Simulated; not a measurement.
Trend from Hf+ to Rn+: ionisation energy by Delta-SCF between NIST ground configurations, and size. Method: scalar-relativistic Kohn-Sham, PBEsol, spin-polarised, spherical densities, finite nucleus; open shells are filled with parallel spins first (spin-orbit coupling, left out, can overturn this in heavy ions); Fermi nuclear charge, rms radius of each element as measured or else 0.836 A^(1/3) + 0.57 fm; computed with a radial shooting solver on a logarithmic mesh with Libxc functionals.

species,configuration,configuration of the ion,IE (eV),NIST (eV),kind,outermost,<r> outermost (bohr),r at 0.001 e/bohr^3 (bohr)
Hf+,[Xe] 4f14 5d1 6s2,[Xe] 4f14 5d2,15.004,14.61,theory,6s,3.13,4.57
Ta+,[Xe] 4f14 5d3 6s1,[Xe] 4f14 5d3,15.733,16.2,semi-emp.,6s,3.00,4.33
W+,[Xe] 4f14 5d4 6s1,[Xe] 4f14 5d4,16.534,16.4,semi-emp.,6s,2.89,4.25
Re+,[Xe] 4f14 5d5 6s1,[Xe] 4f14 5d5,17.251,16.6,semi-emp.,6s,2.79,4.17
Os+,[Xe] 4f14 5d6 6s1,[Xe] 4f14 5d6,17.762,17,semi-emp.,6s,2.72,4.12
Ir+,[Xe] 4f14 5d7 6s1,[Xe] 4f14 5d7,18.187,17.0,semi-emp.,6s,2.65,4.06
Pt+,[Xe] 4f14 5d9,[Xe] 4f14 5d8,19.485,18.6,exp.,5d,1.65,3.84
Au+,[Xe] 4f14 5d10,[Xe] 4f14 5d9,21.075,20.20,exp.,5d,1.57,3.77
Hg+,[Xe] 4f14 5d10 6s1,[Xe] 4f14 5d10,19.220,18.757,exp.,6s,2.49,3.88
Tl+,[Hg],[Xe] 4f14 5d10 6s1,20.580,20.428,exp.,6s,2.38,3.94
Pb+,[Hg] 6p1,[Hg],13.658,15.032,exp.,6p,2.98,4.21
Bi+,[Hg] 6p2,[Hg] 6p1,15.822,16.703,exp.,6p,2.77,4.31
Po+,[Hg] 6p3,[Hg] 6p2,17.809,19,semi-emp.,6p,2.60,4.32
At+,[Hg] 6p4,[Hg] 6p3,17.626,17.88,semi-emp.,6p,2.48,4.30
Rn+,[Hg] 6p5,[Hg] 6p4,19.849,19.0,theory,6p,2.35,4.26

Reference values: NIST Atomic Spectra Database (exp. = measured, semi-emp. = semi-empirical, theory = theoretical value adopted there). Open shells are spherical and high-spin; term and fine-structure splittings are not resolved. Spin-orbit splitting is averaged out at the scalar-relativistic level.

Timing: 30 timed runs behind this needed 0.25 to 0.29 s of wall time each (median 0.27 s), on one thread (processor not recorded).
